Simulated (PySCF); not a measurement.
## Two-component Hartree-Fock for U⁷³⁺ (uranium, charge +73)

Start: [Ar] 3d1; 3d5/2 filled at m_j = +5/2. Calculated with PySCF 2.14 in an uncontracted even-tempered set (15 s from 28 bohr⁻², ratio 2.8; 13 p from 36 bohr⁻², ratio 2.8; 8 d from 36 bohr⁻², ratio 2.8; 3 f from 110 bohr⁻², ratio 3): generalised Hartree-Fock with the X2C-1e Hamiltonian and a Gaussian nucleus; one run each with spin-orbit coupling (SO) screened by Boettger's factors, then bare. This is a chosen level, not necessarily the ground level.

| spinor shell | electrons | ε, screened SO (eV) | ε, bare SO (eV) | weight of nominal j (bare SO) | rms radius, bare SO (bohr) |
| --- | --- | --- | --- | --- | --- |
| 1s1/2 | 2 | -122454.4 | -122451.0 | 1.000 | 0.0153 |
| 2s1/2 | 2 | -27914.3 | -27913.5 | 1.000 | 0.0614 |
| 2p1/2 | 2 | -27157.4 | -27242.6 | 1.000 | 0.0512 |
| 2p3/2 | 4 | -23277.1 | -23256.3 | 1.000 | 0.0606 |
| 3s1/2 | 2 | -10874.3 | -10874.1 | 1.000 | 0.152 |
| 3p1/2 | 2 | -10567.0 | -10588.8 | 1.000 | 0.142 |
| 3d5/2 | 1 | -8999.8 | -8989.8 | 1.000 | 0.138 |

Task: Where does 3p3/2 lie, and what is the 3p spin-orbit splitting (bare SO)?

Result: At -9542.9 eV, 1046.0 eV above 3p1/2.

```json
{"quantity": "E (hartree)", "screened SO": "-21680.98139", "bare SO": "-21684.77727"}
{"quantity": "M_J", "screened SO": "5/2", "bare SO": "5/2"}
{"quantity": "⟨J²⟩", "screened SO": "8.750", "bare SO": "8.750"}
{"quantity": "⟨L²⟩", "screened SO": "6.157", "bare SO": "6.165"}
{"quantity": "⟨S²⟩", "screened SO": "0.907", "bare SO": "0.915"}
```

Each row is a mean over spinors that exchange with the open shell spreads.

Breit and QED terms are absent; they matter most for the inner s and p1/2 levels.

Densities and radii are taken from the X2C orbitals without a picture-change correction, which distorts them close to the nucleus.
